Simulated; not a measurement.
Gas-phase electronic energies from the program, PBE0-D4/def2-TZVP geometries. CCSD(T)/CBS is the MP2 limit (def2-TZVPP, def2-QZVPP) plus CCSD(T) − MP2 in def2-TZVPP, frozen cores. DFT in def2-TZVPP. B3LYP here is the variant with VWN-RPA as its local correlation; programs differ in this. For Ga outer-core shells are correlated without core-valence functions, which leaves a few kJ/mol of doubt a bond. Scalar relativity is left out up to krypton. Each species was taken in one conformer, which may not be the lowest.

Consider the formal exchange of groups at a Ga–Si bond: `[OH][Ga]([SH])[SiH2]F` + `OC(S)S` → `[OH][Ga]([SH])[SH]` + `OC(S)[SiH2]F`.

Question: Is it downhill or uphill in electronic energy at CCSD(T)/CBS, and by how much? (Estimate.)

Answer: Computed: Downhill: ΔE = -1.27 eV.

Question: What do these levels give: r2SCAN-D4, B3LYP-D4, PBE, PBE0, HF/def2-QZVPP, SCS-MP2/def2-QZVPP? (Estimate.)

Answer: Computed: r2SCAN-D4 -1.24, B3LYP-D4 -1.20, PBE -1.08, PBE0 -1.18, HF/def2-QZVPP -1.39, SCS-MP2/def2-QZVPP -1.32 eV.

Largest T1 diagnostic among the species: 0.014.

In def2-TZVPP, CCSD(T) changes the Hartree–Fock value by +0.11 eV (the triples alone add +0.02 eV) and MP2 changes it by +0.04 eV. From PBE to PBE0 (25 % exact exchange), in def2-TZVPP and without D4, ΔE moves by −0.10 eV.

Wall times of runs on species here (7 to 10 atoms): PBE0-D4/def2-TZVPP single point (4 runs), 3 to 6 s each; CCSD(T)/def2-TZVPP single point (4 runs), 64 s to 2.7 min each. They ran on 2 to 4 threads of various Arm Neoverse and Intel Xeon processors (where recorded). Some hosts were shared with other jobs. The program was a development build.
